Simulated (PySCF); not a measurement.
H2F4Ga2, singlet, at the geometry of the source list; PBE/STO-3G run with PySCF.

Input for PySCF:
```python
from pyscf import gto, scf, dft

mol = gto.M(
    atom='''
Ga    1.265100    0.000000    0.000000
Ga   -1.265100    0.000000   -0.000000
H    -0.000000    1.332700   -0.000000
F     2.082900   -0.000000    1.527400
F     2.082900   -0.000000   -1.527400
H    -0.000000   -1.332700   -0.000000
F    -2.082900   -0.000000    1.527400
F    -2.082900   -0.000000   -1.527400
''',
    basis='sto-3g',
    charge=0,
    spin=0,
    verbose=4,
)

mf = dft.RKS(mol)
mf.xc = 'pbe'
mf.grids.atom_grid = (99, 590)
mf.grids.prune = None
mf.kernel()
```

What the program printed (banner, timings and long lists left out):

```
PySCF version 2.14.0

[INPUT] verbose = 4
[INPUT] num. atoms = 8
[INPUT] num. electrons = 100
[INPUT] charge = 0
[INPUT] spin (= nelec alpha-beta = 2S) = 0
[INPUT] symmetry False subgroup None
[INPUT] Mole.unit = angstrom
[INPUT] Symbol           X                Y                Z      unit          X                Y                Z       unit  Magmom
[INPUT]  1 Ga     1.265100000000   0.000000000000   0.000000000000 AA    2.390692520187   0.000000000000   0.000000000000 Bohr   0.0
[INPUT]  2 Ga    -1.265100000000   0.000000000000   0.000000000000 AA   -2.390692520187   0.000000000000   0.000000000000 Bohr   0.0
[INPUT]  3 H      0.000000000000   1.332700000000   0.000000000000 AA    0.000000000000   2.518438006208   0.000000000000 Bohr   0.0
[INPUT]  4 F      2.082900000000   0.000000000000   1.527400000000 AA    3.936110544857   0.000000000000   2.886367682661 Bohr   0.0
[INPUT]  5 F      2.082900000000   0.000000000000  -1.527400000000 AA    3.936110544857   0.000000000000  -2.886367682661 Bohr   0.0
[INPUT]  6 H      0.000000000000  -1.332700000000   0.000000000000 AA    0.000000000000  -2.518438006208   0.000000000000 Bohr   0.0
[INPUT]  7 F     -2.082900000000   0.000000000000   1.527400000000 AA   -3.936110544857   0.000000000000   2.886367682661 Bohr   0.0
[INPUT]  8 F     -2.082900000000   0.000000000000  -1.527400000000 AA   -3.936110544857   0.000000000000  -2.886367682661 Bohr   0.0

nuclear repulsion = 816.584067620146
number of shells = 30
number of NR pGTOs = 174
number of NR cGTOs = 58
basis = sto-3g
ecp = {}

******** <class 'pyscf.dft.rks.RKS'> ********
method = RKS
initial guess = minao
damping factor = 0
level_shift factor = 0
DIIS = <class 'pyscf.scf.diis.CDIIS'>
diis_start_cycle = 1
diis_space = 8
diis_damp = 0
SCF conv_tol = 1e-09
SCF conv_tol_grad = None
SCF max_cycles = 50
direct_scf = True
direct_scf_tol = 1e-13
XC library pyscf.dft.libxc version 7.1.2
    S. Lehtola, C. Steigemann, M. J. T. Oliveira, and M. A. L. Marques,  SoftwareX 7, 1–5 (2018)
XC functionals = pbe
    J. P. Perdew, K. Burke, and M. Ernzerhof,  Phys. Rev. Lett. 77, 3865 (1996)
    J. P. Perdew, K. Burke, and M. Ernzerhof,  Phys. Rev. Lett. 78, 1396 (1997)
    J. P. Perdew, K. Burke, and M. Ernzerhof,  Phys. Rev. Lett. 77, 3865 (1996)
    J. P. Perdew, K. Burke, and M. Ernzerhof,  Phys. Rev. Lett. 78, 1396 (1997)
radial grids:
    Treutler-Ahlrichs [JCP 102, 346 (1995); DOI:10.1063/1.469408] (M4) radial grids

becke partition: Becke, JCP 88, 2547 (1988); DOI:10.1063/1.454033
pruning grids: None
grids dens level: 3
symmetrized grids: False
atomic radii adjust function: <function treutler_atomic_radii_adjust>
User specified grid scheme (99, 590)
small_rho_cutoff = 0
Set gradient conv threshold to 3.16228e-05
Initial guess from minao.
tot grids = 467280
init E= -4194.1464994079
  HOMO = -0.665655420206094  LUMO = -0.550260014324928  gap/eV = 3.14007
cycle= 1 E= -4197.97703163766  delta_E= -3.83  |g|= 0.579  |ddm|= 3.57
  HOMO = 0.224003144804648  LUMO = 0.225908874038784  gap/eV = 0.05186
cycle= 2 E= -4181.47020190954  delta_E= 16.5  |g|= 8.11  |ddm|=  9.1
  HOMO = 0.082333246435521  LUMO = 0.0901603918918947  gap/eV = 0.21299
cycle= 3 E= -4194.94410261794  delta_E= -13.5  |g|= 3.35  |ddm|= 5.08
  HOMO = 0.0499248737299748  LUMO = 0.0709063733783355  gap/eV = 0.57094
cycle= 4 E= -4197.8519330501  delta_E= -2.91  |g|= 0.851  |ddm|= 3.91
  HOMO = 0.0284532015172084  LUMO = 0.0514587150392317  gap/eV = 0.62601
cycle= 5 E= -4198.10639803231  delta_E= -0.254  |g|= 0.544  |ddm|= 1.77
  HOMO = 0.00931692941482804  LUMO = 0.0425653934841715  gap/eV = 0.90474
cycle= 6 E= -4198.18908753663  delta_E= -0.0827  |g|= 0.17  |ddm|= 0.566
  HOMO = -0.0147642413917068  LUMO = 0.030410714903524  gap/eV = 1.22927
cycle= 7 E= -4198.2002862469  delta_E= -0.0112  |g|= 0.00461  |ddm|= 0.356
  HOMO = -0.0136124557376566  LUMO = 0.0300194670310605  gap/eV = 1.18729
cycle= 8 E= -4198.20029990624  delta_E= -1.37e-05  |g|= 0.00504  |ddm|= 0.0508
  HOMO = -0.0133541546276035  LUMO = 0.0301879247743093  gap/eV = 1.18484
cycle= 9 E= -4198.20031007707  delta_E= -1.02e-05  |g|= 0.000908  |ddm|= 0.0169
  HOMO = -0.0134274412889779  LUMO = 0.0301646684523777  gap/eV = 1.18620
cycle= 10 E= -4198.20031038873  delta_E= -3.12e-07  |g|= 5.69e-05  |ddm|= 0.0018
  HOMO = -0.0134301550827585  LUMO = 0.0301652582332749  gap/eV = 1.18629
cycle= 11 E= -4198.20031039046  delta_E= -1.73e-09  |g|= 1.42e-05  |ddm|= 0.000222
  HOMO = -0.0134302710362926  LUMO = 0.0301650118910072  gap/eV = 1.18629
cycle= 12 E= -4198.20031038978  delta_E= 6.8e-10  |g|= 4.8e-05  |ddm|= 8.97e-05
  HOMO = -0.0134306783150802  LUMO = 0.0301646575371265  gap/eV = 1.18629
cycle= 13 E= -4198.20031039054  delta_E= -7.62e-10  |g|= 4.42e-07  |ddm|= 7.2e-05
  HOMO = -0.0134309209489792  LUMO = 0.0301645349805815  gap/eV = 1.18629
Extra cycle  E= -4198.20031039054  delta_E= 9.09e-13  |g|= 2.86e-06  |ddm|= 6.12e-06
converged SCF energy = -4198.20031039054
```
